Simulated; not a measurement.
Q: Successive ionisation energies (eV) of one element, from differences of total energies of ions in their ground configurations, starting at charge 22: 636.78, 667.71, 698.90, 730.34, 762.05, 900.60, 935.52, 1091.8, 1151.3, 1211.9, 1273.6, 1336.4, 1400.3, 1465.3, 1531.3, 1598.4, 1666.6, 1735.7, 1805.9, 1877.1, 1949.4, 2318.9. Method: scalar-relativistic Kohn-Sham, PBE, spin-unpolarised, spherical densities, point nucleus; computed with a radial shooting solver on a logarithmic mesh with Libxc functionals. Which element is it?

A: Actinium (Z = 89). The first species listed is Ac22+ in [Kr] 4d10 4f14 5s2 5p5, the last Ac43+ in [Kr] 4d10.

Time and hardware: 23 timed runs behind this took 0.12 to 0.16 s of wall time each (median 0.13 s), on one thread (processor not recorded).
